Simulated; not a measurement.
The numbers below are computed, except where a source is named.
Cs+, configuration [Xe] (the NIST ground configuration).

Level of theory: scalar-relativistic Kohn-Sham, SCAN, spin-unpolarised, spherical densities, finite nucleus; meta-GGA in the generalised Kohn-Sham scheme; Fermi nuclear charge, rms radius 4.8041 fm (a radial shooting solver on a logarithmic mesh with Libxc functionals).

Energy parts (hartree):
| part | energy |
|---|---|
| total | -7787.9925 |
| kinetic | 8205.3860 |
| electron-nucleus | -18834.2582 |
| Hartree | 3033.8979 |
| exchange-correlation | -193.0182 |

Orbitals (lengths in bohr, moments of r in powers of bohr; <r^-3> diverges for s and p1/2):
orbital  occ.  eigenvalue (hartree)  <r^-3>      <r>      <r^2>
1s          2             -1317.956       -  0.02611  0.0009253
2s          2             -207.5853       -   0.1121    0.01482
2p          6             -186.0908    6589  0.09821    0.01177
3s          2             -43.59424       -   0.2983     0.1017
3p          6             -36.62048    1288   0.2966     0.1020
3d         10             -26.41552   176.5   0.2736    0.08842
4s          2              -8.48008       -   0.6951     0.5450
4p          6              -6.23786   260.2   0.7396     0.6222
4d         10              -2.96915   28.37   0.8374     0.8170
5s          2              -1.20571       -    1.749      3.448
5p          6              -0.70169   31.11    2.064      4.841

The highest occupied level is 5p at -19.094 eV. The density falls to 0.001 e/bohr^3 at r = 4.02 bohr. The electron density at the nucleus is 3.063e+05 e/bohr^3 (large components only). Summed over all electrons, <r^2> = 50.74 bohr^2, which gives a Langevin (diamagnetic) susceptibility term of -40.2 x 10^-6 cm^3/mol.

Run time: the run behind this took 0.1 s of wall time on one thread (processor not recorded).
